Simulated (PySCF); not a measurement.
Several molecules and their computed UV-vis stick spectra, shuffled. Computed with PySCF, TDDFT CAM-B3LYP/def2-SVPD, vertical, gas phase, core orbitals frozen in the response. Geometries: GFN2-xTB; one conformer of each isolated species. Triplets are in the Tamm–Dancoff approximation.

A. `Clc1cnn([SiH3])n1`
B. `CCCC(=O)[SiH3]`
C. `O=COC=C1SCCS1`
D. `C=CC(C#N)C#N`
E. `C1SCSCS1`

Lowest singlet levels (six at most, fewer where fewer were computed) with oscillator strengths:

1. 6.21 eV (f 0.015); 6.24 eV (f 0.224); 7.02 eV (f 0.001); 7.09 eV (f 0.011); 7.23 eV (f 0.001); 7.37 eV (f 0.000); T1 4.66 eV
2. 5.09 eV (f 0.000); 5.31 eV (f 0.012 summed over 2 states); 5.95 eV (f 0.000); 6.18 eV (f 0.110 summed over 2 states); 6.22 eV (f 0.003 summed over 2 states); T1 4.63 eV
3. 7.61 eV (f 0.443); 7.72 eV (f 0.001); 7.73 eV (f 0.005); 7.79 eV (f 0.015); 7.94 eV (f 0.012); 7.98 eV (f 0.000); T1 4.51 eV
4. 3.50 eV (f 0.001); 6.44 eV (f 0.002); 7.01 eV (f 0.121); 7.20 eV (f 0.058); 7.32 eV (f 0.034); 7.55 eV (f 0.003); T1 2.86 eV
5. 4.59 eV (f 0.004); 5.11 eV (f 0.428); 5.27 eV (f 0.001); 5.76 eV (f 0.013); 5.82 eV (f 0.002); 6.02 eV (f 0.041); T1 3.42 eV

**Question.** Which spectrum belongs to which structure?

**Answer.** 1 = A, 2 = E, 3 = D, 4 = B, 5 = C.
- A: S1 at 6.21 eV, HOMO-2→LUMO (76%), HOMO-3→LUMO (8%); Löwdin shares by element: HOMO carbon 33%, chlorine 28%, nitrogen 20% or more (atoms not listed hold the other 19%); LUMO nitrogen 63%, carbon 11% or more (atoms not listed hold the other 26%); HOMO -8.96 and LUMO 0.39 eV.
- B: S1 at 3.50 eV, HOMO→LUMO (96%); S1 has the pattern of n→π* at C=O; HOMO -8.24 and LUMO 0.00 eV.
- C: S1 at 4.59 eV, HOMO→LUMO+1 (70%); Löwdin shares by element: HOMO sulfur 40%, carbon 38% or more (atoms not listed hold the other 22%); LUMO carbon 52% or more, oxygen 15% or more (atoms not listed hold the other 33%); HOMO -7.34 and LUMO 0.36 eV.
- D: S1 at 7.61 eV, HOMO→LUMO (90%); Löwdin shares by element: HOMO carbon 77% or more (atoms not listed hold the other 23%); LUMO carbon 67% or more, hydrogen 6% or more (atoms not listed hold the other 26%); HOMO -10.40 and LUMO -0.02 eV; point group Cs, 1 of its 6 listed states under f = 0.0005.
- E: S1 at 5.09 eV, HOMO-1/HOMO→LUMO/LUMO+1 (≥85%); Löwdin shares by element: HOMO (one of a set within 0.03 eV) sulfur 78% or more, carbon 10% or more; LUMO (one of a set within 0.03 eV) sulfur 72%, carbon 6% or more (atoms not listed hold the other 21%); HOMO -7.86 and LUMO 0.81 eV; point group C3v, 2 of its 8 listed states under f = 0.0005.

A slash joins orbitals within 0.01 eV of each other, whose weights are summed (≥ marks a lower bound).

Time and hardware: 5 timed runs behind this (TDDFT CAM-B3LYP/def2-SVPD; inputs of 11 to 16 atoms) needed 22 to 92 s of wall time each (median 31 s), on one thread of Arm Neoverse V2 or Intel Xeon (where recorded). Some hosts were shared with other jobs.
